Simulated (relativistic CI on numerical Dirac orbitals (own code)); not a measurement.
# Np⁸⁸⁺: one ion under different settings

Aim: see what numerical and physical settings do to the SCF, the total energy and the lowest levels of Np⁸⁸⁺.

The numbers are computed with relativistic CI on numerical Dirac orbitals (own code) version 3 (Dirac-Coulomb-Breit CI, KLI orbitals optimised for each configuration, model QED (radiative potential, 1s self-energy scaled to tabulated hydrogen-like ionisation energies), numerical settings as typed), except any that are marked as measured or tabulated.

### 1 The atom as given

| Property | Result |
| --- | --- |
| ion | Np⁸⁸⁺ (Np LXXXIX) |
| nuclear charge | 93 |
| electrons | 5 |
| isotope | A = 237 |

### 2 A try

Settings, as recorded:

```ini
atom Np  Z=93  charge=88  electrons=5
nucleus A=237  rms_radius_fm=5.7436
hamiltonian dirac-coulomb  breit=on  qed=on  c_scale=1
orbitals kli  potential=per-configuration
slater_scale 1
correlation none
mixing on
grid step=0.0125 r_max=2
scf mixing=0.4 start=green max_iterations=62 tolerance=2e-08 node_fill=0.05
configurations
  [He] 2p7
  [He] 2s 2p2
  [He] 2p3
  [He] 2s2 3s
  [He] 2s2 3p
end
```

On the command line:

```
python run_levels.py task.json out
```

task.json lists these runs, among others, and the program works through them in turn.

The program writes no log. Results of the run, from its result record (rounded, main fields):

```text
status: refused
warnings: ["configuration [He] 2p7: a shell holds more than 4l+2 electrons"]
```

Run time: 0.00052 s. Hardware: 1 thread, shared host.

Cause: the program refused the input. A shell of angular momentum l holds at most 4l + 2 electrons, and one was typed with more. The input had a shell typed with too many electrons. The cure is to correct the occupation.

### 3 With the usual settings

The settings differ from step 2 so:

```diff
@@ -8,5 +8,5 @@
 grid step=0.0125 r_max=2
-scf mixing=0.4 start=green max_iterations=62 tolerance=2e-08 node_fill=0.05
+scf mixing=0.4 start=green max_iterations=150 tolerance=2e-08 node_fill=0.05
 configurations
-  [He] 2p7
+  [He] 2s2 2p
   [He] 2s 2p2
```

Results of the run:

```text
status: converged
levels [i, E_cm, J2, conf, term, w_term, w_jj]:
  - [0, 0, 1, "2s2 2p", "2P*", 0.9998, 0.9998]
  - [1, 3372128.9, 1, "2s 2p2", "4P", 0.4668, 0.9994]
  - [2, 34790430, 3, "2s2 2p", "2P*", 0.9901, 0.9901]
  - [3, 37180223, 3, "2s 2p2", "4P", 0.8878, 0.9998]
  - [4, 37530429, 5, "2s 2p2", "2D", 0.6517, 0.9998]
  - [5, 38404156, 3, "2s 2p2", "2D", 0.5973, 0.9998]
  - [6, 38406802, 1, "2s 2p2", "2P", 0.6752, 0.9992]
  - [7, 41836047, 3, "2p3", "2P*", 0.4887, 0.9901]
  - [8, 72126142, 5, "2s 2p2", "4P", 0.6517, 0.9998]
  - [9, 73360483, 1, "2s 2p2", "2S", 0.6734, 0.9997]
  - [10, 73370928, 3, "2s 2p2", "2P", 0.572, 0.9996]
  - [11, 76040479, 3, "2p3", "4S*", 0.5552, 0.9999]
  - [12, 76207948, 5, "2p3", "2D*", 1, 1]
  - [13, 76889319, 1, "2p3", "2P*", 0.9998, 0.9998]
  - "... 4 more rows left out ..."
total_energy [Ha]: -13508.229529
n_levels_all: 18
overlap: 4.72819e-12
scf_iterations: [7, 7, 7, 7, 7]
orbital_energies [Ha]: {"1s": -4819.96, "2s": -1212.46, "2p1/2": -1199.39, "2p3/2": -1036.99}
configurations [conf, odd, states, E_av_Ha, breit_Ha, qed_Ha]:
  - ["2s2 2p", 1, 6, -13443.73091, 17.2, 24.23]
  - ["2s 2p2", 0, 30, -13322.9042, 17.32, 22.75]
  - ["2p3", 1, 20, -13199.20293, 17.71, 21.27]
  - ["2s2 3s", 0, 2, -12866.4559, 15.9, 24.4]
  - ["2s2 3p", 1, 6, -12830.08302, 15.99, 23.97]
scf_steps of the first configuration [iteration, E_Ha, residual, outer_eigenvalue_Ha]:
  - [1, -13440.91471, 2.31, -1106]
  - [2, -13442.70943, 1.39, -1078]
  - [3, -13443.73136, 0.0118, -1037]
  - [4, -13443.73091, 0.000207, -1037]
  - [5, -13443.7309, 2.79e-05, -1037]
  - [6, -13443.73091, 8.87e-08, -1037]
  - [7, -13443.73091, 4.8e-09, -1037]
```

Wall time 0.065 s (1 thread, shared host).

### 4 Slater scale 1.2, iteration limit 30

Settings, as recorded:

```ini
atom Np  Z=93  charge=88  electrons=5
nucleus A=237  rms_radius_fm=5.7436
hamiltonian dirac-coulomb  breit=on  qed=on  c_scale=1
orbitals kli  potential=per-configuration
slater_scale 1.2
correlation none
mixing on
grid step=0.0125 r_max=2
scf mixing=0.4 start=green max_iterations=30 tolerance=2e-08 node_fill=0.05
configurations
  [He] 2s2 2p
  [He] 2s 2p2
  [He] 2p3
  [He] 2s2 3s
  [He] 2s2 3p
end
```

Results of the run:

```text
status: converged
levels [i, E_cm, J2, conf, term, w_term]:
  - [0, 0, 1, "2s2 2p", "2P*", 0.9997]
  - [1, 3401597.3, 1, "2s 2p2", "4P", 0.4711]
  - [2, 34765664, 3, "2s2 2p", "2P*", 0.9863]
  - [3, 37042167, 3, "2s 2p2", "4P", 0.8894]
  - [4, 37500465, 5, "2s 2p2", "2D", 0.6488]
  - [5, 38516009, 1, "2s 2p2", "2P", 0.6768]
  - [6, 38527826, 3, "2s 2p2", "2D", 0.5998]
  - [7, 41883386, 3, "2p3", "2P*", 0.4854]
  - "... 10 more rows left out ..."
total_energy [Ha]: -13508.256527
n_levels_all: 18
overlap: 4.72819e-12
scf_iterations: [7, 7, 7, 7, 7]
orbital_energies [Ha]: {"1s": -4819.96, "2s": -1212.46, "2p1/2": -1199.39, "2p3/2": -1036.99}
configurations [conf, odd, states, E_av_Ha, breit_Ha, qed_Ha]:
  - ["2s2 2p", 1, 6, -13443.73091, 17.2, 24.23]
  - ["2s 2p2", 0, 30, -13322.9042, 17.32, 22.75]
  - ["2p3", 1, 20, -13199.20293, 17.71, 21.27]
  - ["2s2 3s", 0, 2, -12866.4559, 15.9, 24.4]
  - ["2s2 3p", 1, 6, -12830.08302, 15.99, 23.97]
scf_steps of the first configuration [iteration, E_Ha, residual, outer_eigenvalue_Ha]:
  - [1, -13440.91471, 2.31, -1106]
  - [2, -13442.70943, 1.39, -1078]
  - [3, -13443.73136, 0.0118, -1037]
  - [4, -13443.73091, 0.000207, -1037]
  - [5, -13443.7309, 2.79e-05, -1037]
  - [6, -13443.73091, 8.87e-08, -1037]
  - [7, -13443.73091, 4.8e-09, -1037]
```

Run time: 0.066 s. Hardware: 1 thread, shared host.

### 5 Comparison

| setting | total energy less usual (Ha) | largest shift of a level among the lowest eight of both runs, same label and place (cm⁻¹) | SCF iterations | time | lowest level | kind of change |
| --- | --- | --- | --- | --- | --- | --- |
| usual | 0 | 0 | 35 | 0.065 s | 2p 2P°1/2 | - |
| Slater scale 1.2, iteration limit 30 | -0.027 | 138000 | 35 | 0.066 s | 2p 2P°1/2 | model term |

### 6 What came out

| quantity | value |
| --- | --- |
| lowest level, usual settings | 2p 2P°1/2 |
| total energy | -13508.2295 Ha |
| first excitation | 418.09 eV |
| runs without a result | 1 |

**Reading.** Among the runs whose levels can be followed, they move most under «Slater scale 1.2, iteration limit 30» (model term), by up to 138000 cm⁻¹. Only the listed configurations are in the model.
